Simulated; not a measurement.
CoCl(CO)4 (CoC₄ClO₄). Total charge 0; singlet. Geometry r2SCAN-D4/def2-SVP; atoms count from 1.

```xyz
10

Co   -0.042   -0.018   -0.069
Cl   -1.210   -0.494   -1.967
C     0.855    0.346    1.389
O     1.442    0.585    2.342
C     0.402    1.513   -0.929
O     0.644    2.458   -1.525
C     0.865   -1.539   -0.449
O     1.398   -2.506   -0.745
C    -1.654   -0.131    0.749
O    -2.700   -0.214    1.204
```

**Question.** Estimate the Mulliken populations from the PBE0/def2-TZVP orbitals of the program.

**Answer.** 
| atom | charge (e) | d electrons |
| --- | --- | --- |
| Co1 | 0.23 | 7.77 |
| Cl2 | -0.32 | – |
| C3 | 0.01 | – |
| O4 | -0.05 | – |
| C5 | 0.07 | – |
| O6 | -0.03 | – |
| C7 | 0.07 | – |
| O8 | -0.03 | – |
| C9 | 0.07 | – |
| O10 | -0.03 | – |
Mulliken values depend strongly on the basis.

**Question.** And the Mayer bond orders between heavy atoms (over 0.3)?

**Answer.** Co1–Cl2 0.87 (2.28 Å); Co1–C3 0.91 (1.75 Å); Co1–C5 0.81 (1.81 Å); Co1–C7 0.81 (1.81 Å); Co1–C9 0.81 (1.81 Å); C3–O4 2.35 (1.15 Å); C5–O6 2.36 (1.14 Å); C7–O8 2.36 (1.14 Å); C9–O10 2.36 (1.14 Å).
